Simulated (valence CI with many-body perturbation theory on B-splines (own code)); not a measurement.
A CI+MBPT run for Cf⁹³⁺

Calculated by relativistic CI+MBPT: three valence electrons over a frozen Dirac-Fock core [He], radial functions for each j: 11 s, 11 p, 10 d, 8 f, 5 g, 2 h, with the one-electron correlation potential Σ1 (screened to all orders), the two-electron term Σ2, the three-electron term Σ3, Breit, model QED; selected single and double excitations, second order for the rest, scaled by the run's own slope (own B-spline code, finite nucleus).

Command, and the settings that its task file holds:

```sh
python run_cv.py task.json out
```

```
atom Cf  Z=98  mass_number=251  rms_radius_fm=5.8435
core [He]
valence 2s2 2p1
avg = 1
basis = M
breit = 1
cap = 32000
capref = 2000
cscale = 1
de = 0.0
dress = 0
eps = 2e-08
extrap = 1
h = 0.27
hh = 1
l2 = 3
lcore = 6
maxit = 60
n2 = 5
natural = 1
nlev = 150
nno = [5, 5, 5, 4, 2, 1]
nroot = 36
nsp = [6, 6, 5, 4, 3, 1]
pt2 = 1
qed = 1
rpa = 1
s1 = 1
s2 = 1
s3 = 1
screen = 1
tol = 2e-05
whole = 1
```

It took 52 s on 1 thread of Intel(R) Xeon(R) 6975P-C (Granite Rapids) (shared host).

Log. The first blocks belong to the next ion, which gives the ionisation energy. Fields: 2J, parity (1 odd), roots, reference size, generating configurations, candidates as configurations/state functions, variational space P, stored matrix elements, Davidson steps; e2 is the range of second-order energies in hartree. The first line gives the box (bohr), its intervals, the orbitals and the steps of their self-consistent field. Window is the range of levels sought, series limit the energy at which the first omitted orbital would enter, core excitation an estimate of the first excitation out of the core, left out the lowest levels not solved, and shifts from estimates the range by which levels moved from their first estimate, all in cm⁻¹.

```
rmax 1.6 intervals 54 orbitals 83 references ['2s2 2p', '2s 2p2', '2p3'] scf 2 t 0.3
2J=0 par=0 roots 2 ref 20 generators 2 cand 396/396 P 379/379 nnz 0 it 0
2J=0 par=0 roots 2 ref 20 generators 2 cand 37/37 P 393/393 nnz 0 it 0
   second order: generators 3 cand 23/23 e2 -0.00000 -0.00000
2J=0 par=1 roots 2 ref 17 generators 2 cand 344/344 P 321/321 nnz 0 it 0
2J=0 par=1 roots 2 ref 17 generators 2 cand 40/40 P 340/340 nnz 0 it 0
   second order: generators 3 cand 21/21 e2 -0.00000 -0.00000
2J=2 par=1 roots 2 ref 40 generators 2 cand 922/922 P 763/763 nnz 0 it 0
2J=2 par=1 roots 2 ref 40 generators 2 cand 199/199 P 848/848 nnz 0 it 0
   second order: generators 2 cand 114/114 e2 -0.00000 -0.00000
reference levels 1013, estimated 757, window 258863154 1/cm; series limit 277788544, core excitation 900444027
2J=1 par=1 roots 27 ref 80 generators 23 cand 11807/17368 P 4863/7168 nnz 4.3e+06 it 4
2J=1 par=1 roots 27 ref 80 generators 27 cand 10463/15320 P 9710/14837 nnz 1.6e+07 it 5
   second order: generators 32 cand 6486/9027 e2 -0.00001 -0.00000
2J=1 par=0 roots 28 ref 82 generators 24 cand 11827/17404 P 4831/7169 nnz 4.3e+06 it 4
2J=1 par=0 roots 28 ref 82 generators 28 cand 10520/15357 P 9786/15104 nnz 1.6e+07 it 5
   second order: generators 32 cand 5565/7422 e2 -0.00001 -0.00000
2J=3 par=1 roots 35 ref 122 generators 28 cand 19715/42528 P 3665/7226 nnz 5.1e+06 it 4
2J=3 par=1 roots 35 ref 122 generators 34 cand 18694/40464 P 11543/25282 nnz 4.6e+07 it 7
   second order: generators 40 cand 10816/22408 e2 -0.00002 -0.00000
2J=3 par=0 roots 33 ref 120 generators 25 cand 19695/42467 P 3635/7223 nnz 5.1e+06 it 4
2J=3 par=0 roots 33 ref 120 generators 32 cand 18649/40404 P 11567/25486 nnz 4.7e+07 it 7
   second order: generators 36 cand 10717/22141 e2 -0.00002 -0.00000
2J=5 par=0 roots 27 ref 121 generators 23 cand 20853/57104 P 3465/7225 nnz 5.2e+06 it 4
2J=5 par=0 roots 27 ref 121 generators 29 cand 19928/55040 P 11006/27851 nnz 5.8e+07 it 5
   second order: generators 33 cand 12387/34414 e2 -0.00003 -0.00000
2J=5 par=1 roots 25 ref 116 generators 20 cand 19760/53543 P 3425/7215 nnz 5.1e+06 it 4
2J=5 par=1 roots 25 ref 116 generators 24 cand 18861/51483 P 10569/26600 nnz 5.3e+07 it 5
   second order: generators 29 cand 12814/34840 e2 -0.00003 -0.00000
2J=7 par=1 roots 15 ref 92 generators 14 cand 16343/50280 P 3394/7184 nnz 4.7e+06 it 5
...
2J=11 par=1 roots 2 ref 29 generators 4 cand 4265/12260 P 2101/5573 nnz 4.9e+06 it 4
   second order: generators 5 cand 4044/11417 e2 -0.00001 -0.00000
2J=11 par=0 roots 1 ref 26 generators 1 cand 2653/7598 P 1402/3246 nnz 1.4e+06 it 4
2J=11 par=0 roots 1 ref 26 generators 1 cand 2463/6878 P 1455/3497 nnz 1.7e+06 it 4
   second order: generators 1 cand 2410/6627 e2 -0.00000 -0.00000
2J=13 par=0 roots 1 ref 10 generators 1 cand 2090/6172 P 1526/3658 nnz 2.6e+06 it 4
2J=13 par=0 roots 1 ref 10 generators 2 cand 2322/6132 P 1658/4214 nnz 3.8e+06 it 4
   second order: generators 2 cand 2190/5576 e2 -0.00000 -0.00000
left out: unestimated 287434426, estimated 272372295, shifts from estimates -16 to 35
operators 0.2
```

The Davidson iterations converged.

The last digits are not significant, and no measured levels were compared; by estimate large intervals hold to a few tenths of a per cent, small ones and those within an open d or f shell to about a per cent.

| Item | Value |
| --- | --- |
| Valence energy | -4170.862 hartree |
| Ionisation energy | 37107 eV (NIST: 37100 ± 400 eV (theoretical)) |
| Reference configurations for the orbitals | 2s2 2p, 2s 2p2, 2p3 |
| Radial orbitals | 83 |
| Box radius | 1.589 bohr |
| Largest variational space | 27851 |
| Lowest levels | (2s^2 2p1/2) J=1/2 0.00, (2s 2p1/2^2) J=1/2 33.46, (2s^2 2p3/2) J=3/2 411.80, (2s 2p1/2 2p3/2) J=3/2 [a] 435.40, (2s 2p1/2 2p3/2) J=5/2 438.49, (2s 2p1/2 2p3/2) J=3/2 [b] 447.12, (2s 2p1/2 2p3/2) J=1/2 447.26, (2p1/2^2 2p3/2) J=3/2 481.11, (2s 2p3/2^2) J=5/2 848.69, (2s 2p3/2^2) J=1/2 860.82, (2s 2p3/2^2) J=3/2 860.89, (2p1/2 2p3/2^2) J=3/2 887.11, (2p1/2 2p3/2^2) J=5/2 888.45, (2p1/2 2p3/2^2) J=1/2 895.22 Ry |

Levels are named by their leading jj configuration (3d3/2^4 stands for four electrons in 3d with j = 3/2), which in mixed levels can hold well under half, so a name can repeat and another be missing. Letters in brackets count levels of one name in rising energy.
